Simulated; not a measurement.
Consider the ligand exchange at a Ga–F bond: `C[N](C)[Ga]([OH])[F]` + HCl → `C[N](C)[Ga]([OH])[Cl]` + H–F.

Isolated molecules relaxed with PBE0-D4/def2-TZVP; ΔE leaves out vibrations. CCSD(T)/CBS adds triple-zeta CCSD(T) − MP2 to the extrapolated MP2 energy (def2 sets, frozen cores). This one scheme is used for every species. Functionals use def2-TZVPP. B3LYP here is the variant with VWN-RPA as its local correlation; programs differ in this. For Ga outer-core shells are correlated without core-valence functions, which leaves a few kJ/mol of doubt a bond. Scalar relativity is left out up to krypton. Each species was taken in one conformer, which may not be the lowest.

| species | B3LYP-D4 energy (Eh) |
| --- | --- |
| `C[N](C)[Ga]([OH])[F]` | -2235.38672 |
| HCl | -460.83661 |
| `C[N](C)[Ga]([OH])[Cl]` | -2595.74341 |
| H–F | -100.49283 |

Work out ΔE.

ΔE = (-2595.74341) + (-100.49283) − (-2235.38672) − (-460.83661) = -0.01291 Eh = -8.1 kcal/mol. CCSD(T)/CBS gives -9.6 kcal/mol.

Largest T1 diagnostic among the species: 0.013.

From PBE to PBE0 (25 % exact exchange), in def2-TZVPP and without D4, ΔE moves by −1.3 kcal/mol. The D4 term adds −1.5 kcal/mol with B3LYP and −0.9 kcal/mol with PBE0; it sums over pairs of atoms, weighted by their polarisabilities, and B3LYP, whose exchange is more repulsive, gets the larger term.

Wall times of runs on species here (2 to 13 atoms): PBE0-D4/def2-TZVPP single point (4 runs), 0.15 to 4.8 s each on 2 threads, plus one NVIDIA H100 GPU for 2 of the runs; PBE0-D4/def2-TZVP relaxation (4 runs), 0.65 to 48 s each on 2 threads, plus one NVIDIA H100 GPU for 2 of the runs. The processor was AMD EPYC 7R13 (where recorded). Some hosts and some GPUs were shared, so the times are rough. The program was a development build.
